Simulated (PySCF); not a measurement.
**Steps of a relaxation of [La(CO)2]3+**

[La(CO)2]3+ (singlet; a saddle point, relaxed within its symmetry). PySCF 2.14.0, RKS BP86, La lcecp-1-SVP with ECP46, C def2-SVP, O def2-SVP; non-relativistic Hamiltonian with scalar-relativistic core potentials where named; density fitting; no spin-orbit coupling. Origin of the start: template. Columns: position (Å) and force (eV/Å). Energies are counted from the last step; some of the 7 steps are shown. Forces carry noise of the integration grid, about 0.01 to 0.03 eV/Å.

Run from Python with OMP_NUM_THREADS=2. Where DIIS fails, smearing, a level shift and second-order steps follow.
It took 18 s on 2 threads of Arm Neoverse V1, with other jobs on the host, from the converged density of the start.

```xyz
5
step 0  E = 0.909 eV
La    0.0000    0.0000    0.0000     0.00    0.00    0.00
C     0.0000    0.0000    2.4656     0.00    0.00    5.43
O     0.0000    0.0000    3.6156     0.00    0.00   -2.47
C     0.0000    0.0000   -2.4656     0.00    0.00   -5.43
O     0.0000    0.0000   -3.6156     0.00    0.00    2.47
```

```xyz
5
step 2  E = 0.122 eV
La    0.0000    0.0000    0.0000     0.00    0.00    0.00
C     0.0000    0.0000    2.6678     0.00    0.00    0.69
O     0.0000    0.0000    3.7945     0.00    0.00    0.19
C     0.0000    0.0000   -2.6678     0.00    0.00   -0.69
O     0.0000    0.0000   -3.7945     0.00    0.00   -0.19
```

```xyz
5
step 4  E = 0.002 eV
La    0.0000    0.0000    0.0000     0.00    0.00    0.00
C     0.0000    0.0000    2.8016     0.00    0.00    0.14
O     0.0000    0.0000    3.9301     0.00    0.00   -0.05
C     0.0000    0.0000   -2.8016     0.00    0.00   -0.14
O     0.0000    0.0000   -3.9301     0.00    0.00    0.05
```

Q: Where does the relaxation end?

A: It converges at step 6 in D∞h:
```xyz
5
step 6  E = 0
La    0.0000    0.0000    0.0000
C     0.0000    0.0000    2.8201
O     0.0000    0.0000    3.9482
C     0.0000    0.0000   -2.8201
O     0.0000    0.0000   -3.9482
```

Q: How did the contacts change?

A: 
| contact | start (Å) | end (Å) |
| --- | --- | --- |
| La1–C2 (CO) | 2.466 | 2.820 |
| La1–C4 (CO) | 2.466 | 2.820 |
